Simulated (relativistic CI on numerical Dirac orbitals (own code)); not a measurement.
Mt86+: sensitivity of the levels to the model

Base calculation: Dirac-Coulomb-Breit CI, separate exchange-only KLI orbitals for each configuration, a model potential for QED, unscaled Slater integrals.

Configuration list (outside the closed core [Ne]): 3s2.3p6.3d5, 3s2.3p5.3d6, 3s2.3p4.3d7, 3s.3p6.3d6, 3p6.3d7, 3s.3p5.3d7, 3s2.3p6.3d4.4s, 3s2.3p6.3d4.4p, 3s2.3p4.3d6.4s, 3s2.3p6.3d4.4d, 3s2.3p5.3d5.4s, 3s2.3p6.3d4.4f, 3s2.3p4.3d6.4p, 3s2.3p6.3d3.4s2, 3s2.3p5.3d5.4p, 3s2.3p6.3d3.4s.4p, 3s.3p5.3d6.4s, 3s2.3p6.3d3.4s.4d, 3s2.3p6.3d4.5s, 3s2.3p6.3d3.4p2, 3s2.3p5.3d4.4s2, 3s.3p6.3d5.4s, 3s2.3p6.3d4.5d, 3s2.3p6.3d4.5g, 3s2.3p6.3d3.4d2, 3p6.3d5.4s2. Levels of other configurations are missing.

Variants: (1) valence Slater integrals scaled by 0.9; (2) only the first 3 configurations; (3) only the first configuration. Shifts of the energy above 3s2.3p6.3d5 2D_5/2, in eV, for the lowest level and the first level of each name with at least 55 % of one term (blank where a level changes its place among those of its configuration and J or its character, or is not in the variant):

```tsv
Level	Base	Δ(1)	Δ(2)	Δ(3)
3s2.3p6.3d5 2D_5/2	0.00	0.00	0.00	0.00
3s2.3p6.3d5 2D_3/2	495.73	-5.24	-0.07	+0.63
3s2.3p6.3d5 4G_9/2	866.52	+0.53	-0.66	-2.49
3s2.3p6.3d5 2I_13/2	867.16	-0.31	-0.92	-3.22
3s2.3p6.3d5 4D_1/2	880.09	-0.01	-0.40	-1.52
3s2.3p6.3d5 4F_5/2	898.65	-1.94	-0.50	-1.00
3s2.3p6.3d5 2P_3/2	950.32	-6.95	-0.07	-0.05
3s2.3p5.3d6 4H°_13/2	1385.03	+4.84	-0.84	
3s2.3p5.3d6 4I°_15/2	1395.54	+3.34	-1.03
```

At this charge energies of transitions that change n are usually good to better than 1 %, and those within a shell (Δn = 0) to a few per cent.

Ionisation energy from the two ground configurations alone: base 12527.2 eV. The NIST ASD value (theoretical) is 12530 eV.

LS names give the leading component of a level, which can be under half, so a name can repeat, a term be missing and a line seem to break the LS rules.

Cost: 4 timed runs behind this took 0.05 to 19 s of wall time each, on one thread (processor not recorded).
